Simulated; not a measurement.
The numbers below are computed, except where a source is named.
Charge is removed step by step from the 7s down level of Ac, starting from [Rn] 6d1 7s(up 1, down 1). Level of theory: scalar-relativistic Kohn-Sham, r2SCAN, spin-polarised, spherical densities, finite nucleus; open shells are filled with parallel spins first (spin-orbit coupling, left out, can overturn this in heavy ions); meta-GGA in the generalised Kohn-Sham scheme; Fermi nuclear charge, rms radius 5.6697 fm (a radial shooting solver on a logarithmic mesh with Libxc functionals).

| removed (e) | E - E(0) (eV) | eigenvalue (eV) |
|---|---|---|
| 0 | 0.000 | -3.759 |
| 0.1 | 0.395 | -4.138 |
| 0.2 | 0.827 | -4.513 |
| 0.3 | 1.297 | -4.882 |
| 0.4 | 1.803 | -5.242 |
| 0.5 | 2.344 | -5.590 |
| 0.6 | 2.920 | -5.920 |
| 0.7 | 3.527 | -6.228 |
| 0.8 | 4.164 | -6.500 |
| 0.9 | 4.824 | -6.706 |

The mean slope of the eigenvalue, de/dn, is 3.27 eV per electron.

Time and hardware: 10 timed runs behind this took 0.48 to 1.2 s of wall time each (median 0.52 s), on one thread (processor not recorded).
